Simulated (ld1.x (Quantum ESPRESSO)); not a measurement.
## Reading a pseudo-wave (berkelium)

Columns: radius, all-electron u(r) and pseudo u(r) of the 6p shell (level -23.59 eV) of berkelium in the configuration [Xe] 4f14 5d10 6s2 5f9 6p6 6d0.5 7s1.5 7p0; PBE, scalar-relativistic, TM semilocal scheme, ld1.x (Quantum ESPRESSO) 7.5.

| r (bohr) | all-electron | pseudo |
| --- | --- | --- |
| 0.202 | 0.2358 | 0.0187 |
| 0.405 | -0.1885 | 0.0799 |
| 0.607 | -0.4410 | 0.1964 |
| 0.810 | 0.0195 | 0.3810 |
| 1.012 | 0.5120 | 0.6111 |
| 1.215 | 0.8029 | 0.8124 |
| 1.418 | 0.9044 | 0.9043 |
| 1.620 | 0.8846 | 0.8846 |
| 1.822 | 0.8022 | 0.8022 |
| 2.025 | 0.6943 | 0.6943 |
| 2.228 | 0.5831 | 0.5831 |
| 2.430 | 0.4804 | 0.4804 |
| 2.632 | 0.3903 | 0.3903 |
| 2.835 | 0.3136 | 0.3136 |
| 3.037 | 0.2504 | 0.2504 |
| 3.240 | 0.1985 | 0.1985 |
| 3.442 | 0.1570 | 0.1570 |
| 3.645 | 0.1236 | 0.1236 |
| 3.847 | 0.0971 | 0.0971 |
| 4.050 | 0.0760 | 0.0760 |
| 4.252 | 0.0595 | 0.0595 |
| 4.455 | 0.0464 | 0.0464 |
| 4.658 | 0.0361 | 0.0361 |
| 4.860 | 0.0281 | 0.0281 |
| 5.062 | 0.0219 | 0.0219 |
| 5.265 | 0.0169 | 0.0169 |

Question: How many radial nodes do the two functions have?

Answer: The all-electron 6p function has n − l − 1 = 4 (the table is too coarse to show those close to the nucleus); the pseudo-wave has 0, since the states of the same l below it are removed with the core.

Question: At about which radius was the pseudo-wave matched?

Answer: 1.65 bohr. The columns agree to 0.0005 from 1.42 bohr on; several derivatives are matched, so the curves merge somewhat inside the radius.

Question: Where does each function peak?

Answer: Outermost all-electron maximum near 1.42 bohr, pseudo maximum near 1.42 bohr (to the table’s step).

Question: Is the pseudo-wave norm-conserving?

Answer: Yes: the TM semilocal scheme keeps the norm inside the radius equal to the all-electron one, which fixes the energy derivative of the logarithmic derivative at the level.

The run behind this took 6.8 s of wall time on one thread (processor not recorded).
